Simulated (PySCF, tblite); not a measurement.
Isomers of C6H9OS (doublet state), one GFN2-xTB conformer each. Single-point energies are computed at B3LYP/pcH-1 (PySCF, gas phase, no added dispersion term), electronic only. GFN2-xTB treats the open shell by occupation alone, and not every SCF solution was tested for stability.

```json
{"SMILES": "[H]/[C]=C\\O[C@@H]1CCCS1", "GFN2-xTB relative energy (kcal/mol)": "0.3"}
{"SMILES": "C=[C][C@@H]1C[S@](=O)[C@H]1C", "GFN2-xTB relative energy (kcal/mol)": "14.7"}
{"SMILES": "O=[C]C/C=C\\CCS", "GFN2-xTB relative energy (kcal/mol)": "0.0"}
```

Conformers: `[H]/[C:1]=[CH:2]\[O:3][C@@H:4]1[CH2:5][CH2:6][CH2:7][S:8]1` (doublet state) with C1–C2–O3–C4 -6°, C2–O3–C4–C5 178°, O3–C4–C5–C6 -78°, C4–C5–C6–C7 -51°, C5–C6–C7–S8 36°, C6–C7–S8–C4 -10°; `[CH2:1]=[C:2][C@@H:3]1[CH2:4][S@:5](=[O:6])[C@H:7]1[CH3:8]` (doublet state) with C1–C2–C3–C4 115°, C2–C3–C4–S5 -144°, C3–C4–S5–O6 124°, C4–S5–C7–C8 -138°, C2–C3–C7–S5 143°; `[O:1]=[C:2][CH2:3]/[CH:4]=[CH:5]\[CH2:6][CH2:7][SH:8]` (doublet state) with O1–C2–C3–C4 -15°, C2–C3–C4–C5 78°, C4–C5–C6–C7 104°, C5–C6–C7–S8 -67°, C6–C7–S8–H 64°.

Question: What does B3LYP/pcH-1 give for the same structures?

Answer: 
```csv
SMILES,B3LYP/pcH-1 E (Eh),B3LYP/pcH-1 (kcal/mol),GFN2-xTB (kcal/mol),point group
O=[C]C/C=C\CCS,-707.41906,0.0,0.0,C1
[H]/[C]=C\O[C@@H]1CCCS1,-707.38057,24.2,0.3,C1
C=[C][C@@H]1C[S@](=O)[C@H]1C,-707.33159,54.9,14.7,C1
```

Both levels put the same isomer lowest; measured from each level's own lowest isomer, the values differ by up to 40.2 kcal/mol (C=[C][C@@H]1C[S@](=O)[C@H]1C: 14.7 against 54.9). As drawn, the lowest has an S–H bond, which the highest lacks; the highest has a four-membered ring, which the lowest lacks.

Question: What happens when harmonic zero-point energies from GFN2-xTB frequencies are added?

Answer: 
```json
{"SMILES": "O=[C]C/C=C\\CCS", "ZPE (kcal/mol)": "81.7", "electronic (kcal/mol)": "0.0", "with ZPE (kcal/mol)": "0.0"}
{"SMILES": "[H]/[C]=C\\O[C@@H]1CCCS1", "ZPE (kcal/mol)": "83.8", "electronic (kcal/mol)": "24.2", "with ZPE (kcal/mol)": "26.2"}
{"SMILES": "C=[C][C@@H]1C[S@](=O)[C@H]1C", "ZPE (kcal/mol)": "82.4", "electronic (kcal/mol)": "54.9", "with ZPE (kcal/mol)": "55.6"}
```

The zero-point energies span 2.1 kcal/mol. The order is unchanged.

Wall times with 17 atoms in the input: PySCF (3 runs), 1.7 to 2.2 min each. They ran on one thread of Arm Neoverse V1 or Arm Neoverse V2. The times give a sense of scale. The hosts were shared with other jobs.
